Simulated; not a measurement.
Reaction (cleavage of the Si–Ge bond): `C[SiH2][GeH2][SH]` + `PS` → `C[SiH2]SP` + `[SH][GeH3]`

Gas-phase electronic energies from the program, PBE0-D4/def2-TZVP geometries. CCSD(T)/CBS is the MP2 limit (def2-TZVPP, def2-QZVPP) plus CCSD(T) − MP2 in def2-TZVPP, frozen cores. This one scheme is used for every species. Functionals use def2-TZVPP. B3LYP here is the variant with VWN-RPA as its local correlation; programs differ in this. For Ge outer-core shells are correlated without core-valence functions, which leaves a few kJ/mol of doubt a bond. Scalar relativity is left out up to krypton. One conformer a species, not always the lowest.

| level | ΔE (kJ/mol) | difference from CCSD(T)/CBS |
| --- | --- | --- |
| r2SCAN-D4 | -41.9 | 1.0 |
| B3LYP-D4 | -39.9 | 3.0 |
| ωB97X-V | -42.7 | 0.2 |
| r2SCAN | -41.9 | 1.0 |
| HF/def2-TZVPP | -49.0 | -6.1 |
| SCS-MP2/def2-TZVPP | -46.8 | -3.9 |
| CCSD/def2-TZVPP | -40.7 | 2.2 |
| CCSD(T)/def2-TZVPP | -41.3 | 1.6 |
| HF/def2-QZVPP | -50.1 | -7.2 |
| MP2/def2-QZVPP | -49.4 | -6.5 |
| CCSD(T)/CBS | -42.9 | 0 |

Largest T1 diagnostic among the species: 0.012.

From PBE to PBE0 (25 % exact exchange), in def2-TZVPP and without D4, ΔE moves by −3.7 kJ/mol.

CCSD(T)/CBS has its own doubt, a few kJ/mol and more with outer-core shells, so smaller differences from it don't rank the levels.

Wall times of runs on species here (5 to 12 atoms): PBE0-D4/def2-TZVPP single point (4 runs), 1.1 to 5.5 s each; wB97X-V/def2-TZVPP single point (4 runs), 3.1 to 13 s each; MP2/def2-QZVPP single point (3 runs), 7.5 to 37 s each; CCSD(T)/def2-TZVPP single point (4 runs), 4.2 s to 5.3 min each. They ran on 2 to 4 threads of Arm Neoverse V1 or Arm Neoverse V2 (where recorded). Some hosts were shared, and the program was a development build.
